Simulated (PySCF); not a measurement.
AlCl₃H₂O, neutral, multiplicity 1.

```xyz
7

Al     0.0266    -0.0548     0.0000
Cl     0.1679    -2.1548     0.0000
Cl     0.4765     0.9593     1.8149
Cl     0.4765     0.9593    -1.8149
O     -1.8935     0.3685     0.0000
H     -2.1267     0.8910    -0.7878
H     -2.1267     0.8910     0.7878
```
Charge 0, spin multiplicity 1.

The structure is a stationary point at B3LYP-D3(BJ)/def2-SVP. The structure was generated by enumeration; whether it is a known compound was not checked.

The numbers are results of PBE/pcSseg-1 run with PySCF, not measurements. Non-relativistic, no solvent.

### Question
Give the absolute GIAO shielding of each atom: isotropic value and principal components (ppm). (Estimate from the structure and the level; the computed values follow.)

### Answer

```csv
atom,σ(iso),σ11,σ22,σ33,span
Al1,440.0,368.4,460.5,491.2,122.8
Cl2,920.9,847.3,867.7,1047.7,200.4
Cl3,921.1,851.7,856.6,1055.1,203.4
Cl4,921.1,851.7,856.6,1055.1,203.4
O5,260.8,213.0,278.7,290.6,77.6
H6,27.9,19.8,25.1,38.9,19.1
H7,27.9,19.8,25.1,38.9,19.1
```
